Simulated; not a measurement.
Q: Isoelectronic series with 47 electrons, each ion in its NIST ground configuration. All-electron calculation, Dirac Kohn-Sham, PBE, spin-unpolarised, spherical densities, point nucleus; open shells are shared between the two j in proportion to 2j + 1. Program: a radial shooting solver on a logarithmic mesh with Libxc functionals. Total energies (hartree) and mean radii <r> (bohr) (* marks an orbital that is empty in some or all of the ions):

ion,configuration,E (hartree),5s1/2*,4d5/2,4d3/2,4p3/2
Ag,[Kr] 4d10 5s1,-5317.24063,3.166,1.429,1.403,1.011
In2+,[Kr] 4d10 5s1,-5882.31012,2.342,1.171,1.156,0.9312
Sb4+,[Kr] 4d10 5s1,-6480.07733,1.951,1.016,1.004,0.8595
I6+,[Kr] 4d10 5s1,-7110.74717,1.699,0.9057,0.8957,0.7968
Cs8+,[Kr] 4d10 5s1,-7774.6272,1.515,0.8209,0.8118,0.7423
La10+,[Kr] 4d10 5s1,-8472.0874,1.372,0.7528,0.7443,0.6947
Pm14+,[Kr] 4d10 5s1,-9969.4721,1.161,0.6485,0.6407,0.6157
Eu16+,[Kr] 4d10 4f1,-10770.8808,1.087,0.6122,0.6045,0.5856
Tb18+,[Kr] 4d10 4f1,-11607.9443,1.016,0.5759,0.5683,0.5556
Ho20+,[Kr] 4d10 4f1,-12481.2094,0.9541,0.5438,0.5363,0.5286
Tm22+,[Kr] 4d10 4f1,-13391.3199,0.8993,0.5153,0.5079,0.5040
Lu24+,[Kr] 4d10 4f1,-14338.9729,0.8505,0.4898,0.4824,0.4816
Ta26+,[Kr] 4d10 4f1,-15324.9232,0.8066,0.4668,0.4594,0.4610
Re28+,[Kr] 4d10 4f1,-16349.9883,0.7670,0.4459,0.4385,0.4421
Ir30+,[Kr] 4d10 4f1,-17415.0545,0.7309,0.4268,0.4194,0.4247
Au32+,[Kr] 4d10 4f1,-18521.0841,0.6979,0.4093,0.4019,0.4086
Tl34+,[Kr] 4d10 4f1,-19669.1235,0.6675,0.3933,0.3858,0.3935
Bi36+,[Kr] 4d10 4f1,-20860.3128,0.6395,0.3784,0.3709,0.3796
At38+,[Kr] 4d10 4f1,-22095.8976,0.6135,0.3647,0.3571,0.3665

Estimate the row of Pr12+ ([Kr] 4d10 5s1).

A: E (hartree) -9203.5476; 5s1/2* 1.257; 4d5/2 0.6963; 4d3/2 0.6882; 4p3/2 0.6528.

Run times: 20 timed runs behind this took 0.13 to 0.16 s of wall time each (median 0.14 s), on one thread (processor not recorded).
